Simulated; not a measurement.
The numbers below are computed, except where a source is named.
All-electron atom: the plutonium ion Pu+ in [Rn] 5f6 7s1. Level of theory: non-relativistic Kohn-Sham, LDA (Slater exchange, Perdew-Wang correlation), spin-unpolarised, spherical densities, point nucleus; relativity is left out, which matters for an element this heavy (a radial shooting solver on a logarithmic mesh with Libxc functionals).

Normalised radial functions P(r) = r R(r), r in bohr:

```
   r/bohr * 5p, o 5d, + 5f (the largest magnitude, 1.32, reaches the edge; | marks zero, & curves that meet)
 0.001197                             &
 0.001934                             &
  0.00315                             &
 0.005091                             &*
 0.008228                             & *
   0.0134                             &   *
  0.02166                             +o     *
  0.03529                             +   o   *
  0.05702                             |+ *    o
   0.0929                    *        |  +      o
   0.1501                      *      |o      +
   0.2426               o             |         +   *
   0.3952                          o  |+  *
   0.6387  *            +             |                      o
    1.041          + *                |                   o
    1.682                 +         * |    o
    2.739                         +   &
    4.427                            +&
    7.154                             &
    11.65                             &
```

5p: eigenvalue -207.49 eV, 3 radial nodes at r = 0.0644, 0.178, 0.416 bohr, <r> = 0.760 bohr, 90 % of the charge inside 1.08 bohr. 5d: eigenvalue -116.45 eV, 2 radial nodes at r = 0.155, 0.416 bohr, <r> = 0.843 bohr, 90 % of the charge inside 1.22 bohr. 5f: eigenvalue -14.055 eV, 1 radial node at r = 0.410 bohr, <r> = 1.25 bohr, 90 % of the charge inside 2.00 bohr.

Cost: the run behind this needed 0.16 s of wall time on one thread (processor not recorded).
